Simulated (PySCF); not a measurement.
C6H10N (doublet state).
Structure used (GFN2-xTB), in Å, numbered top down from 1:
```
atom  x, y, z in Å
C1     1.5474    1.7001    0.1621
N2     1.4723    0.4277    0.6549
C3     0.9257   -0.6631   -0.1381
C4    -0.4857   -0.9628    0.2944
C5    -0.7288   -1.9828    1.1318
C6    -1.5570   -0.0778   -0.1217
C7    -1.4391    1.0163   -0.8719
H8     1.8505    1.8208   -0.8598
H9     1.6662    2.5098    0.8527
H10    1.2172    0.3662    1.6319
H11    1.5529   -1.5473    0.0223
H12    0.9748   -0.3859   -1.1917
H13    0.0505   -2.6518    1.4547
H14   -1.7167   -2.1773    1.5130
H15   -2.5399   -0.3703    0.2280
H16   -0.4960    1.3778   -1.2409
H17   -2.3014    1.6124   -1.1184
```

The hyperfine couplings belong to this conformer and change with its torsions.

The species is `[CH2]NCC(=C)C=C` [radical].

Computed with UKS B3LYP, pcH-1 on C H N, non-relativistic, mean-field spin-orbit, GIAO in PySCF 2.14.0. One conformer (not necessarily the lowest) at the GFN2-xTB geometry, without solvent, vibrations or thermal averaging. A GFN2-xTB geometry isn't a minimum of the functional, and hyperfine couplings can be far from their values at a DFT geometry. The SCF solution wasn't tested for stability.

**Question.** Where do the isotropic ENDOR lines of C1, C7, C4, C3, C5, N2, H9, H8, H10 and H11/H12 fall at 344.2 mT, to first order?

**Answer.** For S = 1/2 in fast tumbling each set of equivalent nuclei gives two lines, ν± = |νn ± a/2| to first order, with νn = g_N μN B/h and μN/h = 7.62259 MHz/T.

| nuclei | isotope | g_N | νn (MHz) | a_iso (MHz) | lower line (MHz) | upper line (MHz) |
| --- | --- | --- | --- | --- | --- | --- |
| C1 | 13C | 1.4048 | 3.69 | 81.30 | 36.96 | 44.34 |
| C7 | 13C | 1.4048 | 3.69 | 15.29 | 3.96 | 11.33 |
| C4 | 13C | 1.4048 | 3.69 | 14.37 | 3.50 | 10.87 |
| C3 | 13C | 1.4048 | 3.69 | 13.56 | 3.09 | 10.47 |
| C5 | 13C | 1.4048 | 3.69 | 6.48 | 0.45 | 6.92 |
| N2 | 14N | 0.4038 | 1.06 | 17.44 | 7.66 | 9.78 |
| H9 | 1H | 5.5857 | 14.66 | -48.41 | 9.55 | 38.86 |
| H8 | 1H | 5.5857 | 14.66 | -32.07 | 1.38 | 30.69 |
| H10 | 1H | 5.5857 | 14.66 | -10.57 | 9.37 | 19.94 |
| H11/H12 | 1H | 5.5857 | 14.66 | 4.87 | 12.22 | 17.09 |

The rows for 13C, of low natural abundance, apply to labelled samples.

**Question.** Which pairs are centred on the nuclear Larmor frequency, and which on half the coupling?

**Answer.** Centred on νn, since |a| < 2νn: C5, H10 and H11/H12. Centred on |a|/2 and split by 2νn: C1, C7, C4, C3, N2, H9 and H8.

**Question.** At what field would the lower line of H8 fall to zero frequency?

**Answer.** Where νn = |a|/2, that is B = 16.03 MHz/(5.5857 × 7.62259 MHz/T) = 377 mT, as far as first order holds there.

Couplings of abundant isotopes left out: H13 (-4.8 MHz), H14 (-4.2 MHz), H17 (1.5 MHz) and H15 (-1.2 MHz).

Nuclei that the bonding pattern makes equivalent are averaged, as if the motion that swaps them (rotation, inversion, ring flip) were fast. H8 and H9 aren't averaged: C1 is flat or nearly so (angle sum 356°), and its turn about the short C1–N2 bond (1.37 Å) is taken as slow. The 1H value of +4.9 MHz is a mean of couplings from -1.5 to 11.2 MHz in this one geometry, not an average over conformers.

Largest spin populations (Mulliken): C1 (+0.82), N2 (+0.18) and C5 (+0.09). The angles at C1 add up to 356.0°, so it is nearly planar; its axial dipolar tensor and the negative couplings of its protons fit spin in a p orbital normal to that plane.

Time: 95 s of wall time (grids of density and orbitals included); peak memory 1.1 GiB. Hardware: one thread of an Arm Neoverse N1 (shared host).
